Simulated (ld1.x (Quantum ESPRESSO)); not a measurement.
**germanium: RRKJ pseudisation with PBE, scalar-relativistic reference atom.**

- Element: Ge
- Generator: ld1.x (Quantum ESPRESSO) 7.5
- Type: norm-conserving RRKJ (Kleinman–Bylander form)
- Functional: PBE
- Relativity: scalar-relativistic
- Frozen core: [Ar] 3d10
- Valence charge: 4
- Reference configuration: 4s1 4p3
- Partial waves: 4p (bound): rc 2.20 bohr; 4s (bound): rc 1.20 bohr
- Local potential: the s channel
- Core correction: none

What the tests gave:

```
Cutoffs needed           : 50 Ry and 140 Ry (the cutoffs (Ry, on a coarse ladder) from which the occupation-weighted sum of valence levels, in a spherical-Bessel basis at the reference potential, stays within 10 and 1 mRy of its value at 400 Ry)
Ghost test               : ghost state, extra bound levels that the all-electron valence spectrum of the same l lacks: p at -1201.6 eV; a true bound ghost makes a file unfit for plane-wave use (spherical-Bessel basis up to 400 Ry, 20 bohr box)
Largest excitation error : +127 meV (all-electron minus pseudo) for 4s1 4p0, out of 7 test configurations
```

Generation and tests took about 1.9 s on one core of a shared server CPU.
